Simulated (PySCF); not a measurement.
Field gradients from PBE0/pcSseg-1 densities (PySCF, non-relativistic) at GFN2-xTB geometries, isolated species, one conformer each; χzz is the principal value of largest magnitude, with Q(14N) = 0.02044 b, Q(17O) = −0.0256 b, Q(35Cl) = −0.0817 b. Where η is near 1, a small change in the tensor can flip the sign of χzz. GFN2-xTB bond lengths can be off by several hundredths of an ångström, more for odd bonds, and the gradients follow them. With so small a basis the couplings can be 20 % off.

These 14N couplings (χzz in MHz, η) are listed in rising order: (-5.517, 0.01); (-5.230, 0.26); (-4.947, 0.37); (-4.569, 0.31); (-3.384, 0.56); (-2.687, 0.69). Assign them to: the cyano nitrogen of `C#C[Si@H](C#N)[SiH2]C(Cl)Cl`; the imine nitrogen of `C=C/C(C)=N/[C@H]([SiH3])O[SiH3]`; the amide nitrogen of `C[SiH2]NC(=O)[C@@H]1CC[SiH2]1`; N7 (pyrrole-type nitrogen) in `[SiH3:1][c:2]1[cH:3][cH:4][c:5]2[n:6][nH:7][n:8][c:9]2[cH:10]1`; the silicon-bound nitrogen of `C=C[Si@H](NC)C(=C)O[SiH3]`; the silicon-bound nitrogen of `N[SiH2][Si@@H]1O[C@@H]2CC[C@H]1C2`.

-5.517 MHz, η 0.01: the cyano nitrogen of `C#C[Si@H](C#N)[SiH2]C(Cl)Cl`; -5.230 MHz, η 0.26: the imine nitrogen of `C=C/C(C)=N/[C@H]([SiH3])O[SiH3]`; -4.947 MHz, η 0.37: the silicon-bound nitrogen of `C=C[Si@H](NC)C(=C)O[SiH3]`; -4.569 MHz, η 0.31: the silicon-bound nitrogen of `N[SiH2][Si@@H]1O[C@@H]2CC[C@H]1C2`; -3.384 MHz, η 0.56: the amide nitrogen of `C[SiH2]NC(=O)[C@@H]1CC[SiH2]1`; -2.687 MHz, η 0.69: N7 (pyrrole-type nitrogen) in `[SiH3:1][c:2]1[cH:3][cH:4][c:5]2[n:6][nH:7][n:8][c:9]2[cH:10]1`.

Question: Rank these 17O sites by the size of the quadrupole coupling, smallest first.
A. The silanol oxygen of `CC(C)[Si@H](C#N)C[SiH2]O`
B. The silyl ether oxygen of `C=C/C(C)=N/[C@H]([SiH3])O[SiH3]`
C. The carbonyl oxygen of `CC(=O)[Si@]1(C[SiH3])CCN1`
D. The silyl ether oxygen of `CO[SiH2]/C=C(\C)[SiH2]Cl`
E. The carbonyl oxygen of `CCNC(=O)[Si@H]1CC[SiH2]1`
F. The cyclic ether oxygen of `F[C@@H]1COC[C@@H](Cl)C1`

Answer: A (8.690 MHz), E (9.397 MHz), B (9.945 MHz), D (10.49 MHz), F (11.86 MHz), C (12.69 MHz).

These 35Cl couplings (χzz in MHz, η) are listed in rising order: (-77.86, 0.02); (-73.76, 0.02); (-60.35, 0.31); (-40.30, 0.05). Assign them to: Cl8 (alkyl chlorine) in `[CH:1]#[C:2][Si@H:3]([C:4]#[N:5])[SiH2:6][CH:7]([Cl:8])[Cl:9]`; the silicon-bound chlorine of `CO[SiH2]/C=C(\C)[SiH2]Cl`; the chlorine bonded to C of `CC[C@@H](CF)C(=O)Cl`; the alkyl chlorine of `F[C@@H]1COC[C@@H](Cl)C1`.

-77.86 MHz, η 0.02: Cl8 (alkyl chlorine) in `[CH:1]#[C:2][Si@H:3]([C:4]#[N:5])[SiH2:6][CH:7]([Cl:8])[Cl:9]`; -73.76 MHz, η 0.02: the alkyl chlorine of `F[C@@H]1COC[C@@H](Cl)C1`; -60.35 MHz, η 0.31: the chlorine bonded to C of `CC[C@@H](CF)C(=O)Cl`; -40.30 MHz, η 0.05: the silicon-bound chlorine of `CO[SiH2]/C=C(\C)[SiH2]Cl`.

All sites together:

| nucleus | site | Vzz (au) | η | χzz (MHz) |
| --- | --- | --- | --- | --- |
| 14N | the cyano nitrogen of C#C[Si@H](C#N)[SiH2]C(Cl)Cl | -1.149 | 0.01 | -5.517 |
| 14N | the imine nitrogen of C=C/C(C)=N/[C@H]([SiH3])O[SiH3] | -1.089 | 0.26 | -5.230 |
| 14N | the amide nitrogen of C[SiH2]NC(=O)[C@@H]1CC[SiH2]1 | -0.705 | 0.56 | -3.384 |
| 14N | N7 (pyrrole-type nitrogen) in [SiH3:1][c:2]1[cH:3][cH:4][c:5]2[n:6][nH:7][n:8][c:9]2[cH:10]1 | -0.559 | 0.69 | -2.687 |
| 14N | the silicon-bound nitrogen of C=C[Si@H](NC)C(=C)O[SiH3] | -1.030 | 0.37 | -4.947 |
| 14N | the silicon-bound nitrogen of N[SiH2][Si@@H]1O[C@@H]2CC[C@H]1C2 | -0.951 | 0.31 | -4.569 |
| 17O | the silyl ether oxygen of CO[SiH2]/C=C(\C)[SiH2]Cl | 1.744 | 0.37 | -10.49 |
| 17O | the silanol oxygen of CC(C)[Si@H](C#N)C[SiH2]O | 1.445 | 0.46 | -8.690 |
| 17O | the carbonyl oxygen of CC(=O)[Si@]1(C[SiH3])CCN1 | -2.110 | 0.59 | 12.69 |
| 17O | the carbonyl oxygen of CCNC(=O)[Si@H]1CC[SiH2]1 | -1.562 | 0.01 | 9.397 |
| 17O | the silyl ether oxygen of C=C/C(C)=N/[C@H]([SiH3])O[SiH3] | 1.653 | 0.36 | -9.945 |
| 17O | the cyclic ether oxygen of F[C@@H]1COC[C@@H](Cl)C1 | 1.972 | 0.99 | -11.86 |
| 35Cl | Cl8 (alkyl chlorine) in [CH:1]#[C:2][Si@H:3]([C:4]#[N:5])[SiH2:6][CH:7]([Cl:8])[Cl:9] | 4.056 | 0.02 | -77.86 |
| 35Cl | the silicon-bound chlorine of CO[SiH2]/C=C(\C)[SiH2]Cl | 2.099 | 0.05 | -40.30 |
| 35Cl | the chlorine bonded to C of CC[C@@H](CF)C(=O)Cl | 3.144 | 0.31 | -60.35 |
| 35Cl | the alkyl chlorine of F[C@@H]1COC[C@@H](Cl)C1 | 3.842 | 0.02 | -73.76 |

Time and hardware: 12 timed runs behind this (PBE0/pcSseg-1 NMR shielding; inputs of 14 to 22 atoms) needed 21 s to 1.9 min of wall time each (median 77 s), on one thread of various AMD EPYC and Arm Neoverse processors. The hosts were shared with other jobs, which can slow a run.
